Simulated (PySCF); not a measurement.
C2H5FO2Si, SMILES FC1([SiH3])OCO1. Heavy atoms are numbered as in [F:1][C:2]1([SiH3:3])[O:4][CH2:5][O:6]1. Hydrogens are named by the atom that carries them.

Geometry: PBE0-D3(BJ)/def2-SVP. The structure was generated by enumeration, and PubChem lists no compound with its InChIKey, so it may never have been made.

These are PBE/pcSseg-1 in PySCF values and carry that method's errors.

GIAO shieldings, no solvent; atoms alike by connectivity are averaged. δ = σ(ref) − σ: ¹⁹F against CFCl3 (σ = 133.6 ppm); ¹³C against TMS (σ = 182.0 ppm); ²⁹Si against TMS (σ = 335.4 ppm); ¹⁷O against H2O (σ = 334.3 ppm); ¹H against TMS (σ = 31.49 ppm), references at their B3LYP-D3(BJ)/def2-TZVP geometries, non-relativistic.

```
nucleus       atoms  count  δ (ppm)
-------  ----------  -----  -------
¹⁹F              F1      1    -51.6
¹³C              C2      1    146.9
¹³C        C5 (CH2)      1    109.9
²⁹Si     Si3 (SiH3)      1    -79.5
¹⁷O              O4      2    138.5
¹H          H on C5      2     6.64
¹H         H on Si3      3     4.27
```
